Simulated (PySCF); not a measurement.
Here is a job for PySCF.
```python
from pyscf import gto, scf, mcscf
import numpy

mol = gto.M(
    atom='''
Si    0.867279   -0.235154    0.573267
H     2.082289   -0.468994   -0.181047
Cl   -0.836717    0.221244   -0.461452
''',
    basis='6-31g',
    charge=0,
    spin=2,
    verbose=4,
)

mf = scf.ROHF(mol)
mf.kernel()
mc = mcscf.CASSCF(mf, 6, 4)
mc.kernel()
occ = numpy.linalg.eigvalsh(mc.fcisolver.make_rdm1(mc.ci, mc.ncas, mc.nelecas))[::-1]
ss = mc.fcisolver.spin_square(mc.ci, mc.ncas, mc.nelecas)[0]
print('natural occupations', occ.round(4), ' <S^2>', round(ss, 4))
```

Q: What does this run give for the nuclear repulsion energy, SCF-reference Mulliken (on the basis functions themselves) charges in atom order, natural occupations of the active orbitals, SCF-reference dipole moment?

A: 
| Item | Result |
|---|---|
| nuclear repulsion energy | 69.6811 Eh |
| SCF-reference Mulliken (on the basis functions themselves) charges in atom order | Si1 0.50, H2 -0.11, Cl3 -0.39 |
| natural occupations of the active orbitals | 1.97, 1.00, 1.00, 0.02, 0.00, 0.00 |
| SCF-reference dipole moment | 2.69 D |

The charges, dipole moment and occupations belong to the triplet set by `spin=2`. This is an excited state of chlorosilylene (HSiCl), whose ground state is a singlet.
